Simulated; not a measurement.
Q: Charge is removed step by step from the 2p down level of neutral gold, starting from [He] 2s2 2p(up 3, down 3) 3s2 3p6 3d10 4s2 4p6 4d10 4f14 5s2 5p6 5d10 6s1. Calculated with a radial shooting solver on a logarithmic mesh with Libxc functionals: scalar-relativistic Kohn-Sham, PBE, spin-polarised, spherical densities, finite nucleus; open shells are filled with parallel spins first (spin-orbit coupling, left out, can overturn this in heavy ions); Fermi nuclear charge, rms radius 5.4371 fm. At the starting occupation the eigenvalue is -12320.7 eV. Estimate the energy to remove one whole electron from this level, the eigenvalue at the end, and how far E(n) bends from a straight line.

A: Delta-SCF 12416.5 eV; final eigenvalue -12561.1 eV; the deviation from the straight line is -30.060 eV at 0.5 electron removed, the largest on the grid computed. Slater's transition state (half an electron removed) gives 12440.6 eV. Integrating minus the eigenvalue over the occupation (Janak's theorem) gives 12440.7 eV. In this scalar-relativistic scheme the density is built from large components alone, so the theorem holds only approximately. The mean slope of the eigenvalue, de/dn, is 240 eV per electron.

Cost: 11 timed runs behind this needed 0.2 to 0.22 s of wall time each (median 0.21 s), on one thread (processor not recorded).
